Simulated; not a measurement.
BClH6Si2, SMILES `[SiH3][SiH2]BCl`. Total charge 0; spin multiplicity 1.

Z-matrix (Å, degrees):
```
Si
Si 1 2.348
H 1 1.488 2 110.1
H 1 1.487 2 110.6 3 -120.2
H 1 1.487 2 109.7 3 119.6
B 2 2.005 1 105.8 3 -58.7
H 2 1.489 1 108.6 3 -179.5
H 2 1.490 1 108.4 3 61.7
Cl 6 1.741 2 120.0 1 -88.2
H 6 1.194 2 123.7 1 87.5
```

Question: What are the harmonic wavenumbers in cm⁻¹ at PBE0-D4/def2-TZVP (finite differences of forces, unscaled)? (Best estimate.)

Answer: Computed: 36, 89, 117, 192, 358, 417, 452, 513, 616, 669, 703, 750, 857, 873, 921, 938, 942, 1063, 2205, 2215, 2216, 2227, 2230, 2635.

Question: Is this a minimum?

Answer: Yes, all 24 modes are real.

Question: Give the ideal-gas thermochemistry at 298.15 K and 1 bar (rigid rotor, harmonic oscillator; point group C1, symmetry number 1).

Answer: Zero-point energy 144.9 kJ/mol; H(298) − E = 167.5 kJ/mol; entropy 367.8 J/(mol·K), of which translation 167.3, rotation 116.7, vibration 83.8; G(298) − E = 57.8 kJ/mol. Modes under 100 cm⁻¹ are hindered rotations or soft bends, so the harmonic entropy is rough.

Question: Rotational constants (cm⁻¹)?

Answer: 0.2004, 0.0451, 0.03979.

Wall times of runs on this molecule (10 atoms): PBE0-D4/def2-TZVP relaxation, 33 s; PBE0-D4/def2-TZVP vibrational analysis, 3.2 min. They ran on 2 threads of Arm Neoverse V2. The hosts were shared with other jobs. The program was a development build.
